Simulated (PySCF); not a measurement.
# [CI3]+: from structure and modes to constants

Method: PySCF, B3LYP, basis C def2-SVP, I def2-SVP with ECP28 (scalar-relativistic core potentials, no spin–orbit coupling, density fitting).

The singlet minimum has D3h symmetry. Masses (u): C 12.00000, I 126.90447.

```xyz
4
charge 1 multiplicity 1, angstrom
C     0.0000    0.0000    0.0000
I     2.0519    0.0000    0.0000
I    -1.0259    1.7770    0.0000
I    -1.0260   -1.7770    0.0000
```

Harmonic wavenumbers (cm⁻¹): 121.9 (e', ×2), 215.0 (a1', ×1), 357.9 (a2'', ×1), 736.2 (e', ×2).

(1) What is the harmonic zero-point energy?

(2) Find the vibrational entropy and heat capacity at 298.15 K.

## Answers

(1) Half the sum of all 6 wavenumbers, 2289/2 = 1145 cm⁻¹, which is 13.7 kJ/mol (1 cm⁻¹ = 0.0119627 kJ/mol).

(2) With u = 1.43878 ω/T, each mode gives S = R[u/(eᵘ−1) − ln(1−e⁻ᵘ)] and C = R u² eᵘ/(eᵘ−1)².
```
  ω (cm⁻¹)      u  S (J/(mol K))  C (J/(mol K))
121.9 (×2)  0.588          12.84           8.08
     215.0  1.037           8.37           7.61
     357.9  1.727           4.73           6.52
736.2 (×2)  3.552           1.11           3.19
```
The sums over all modes are S = 41.0 and C = 36.7 J/(mol K); the softest mode gives 31 % of the entropy (each member, where degenerate).

Other isomers or separated fragments may lie lower.

Run time: the PySCF run behind this (4 atoms in its input) needed 16 s on 4 threads (processor not recorded).
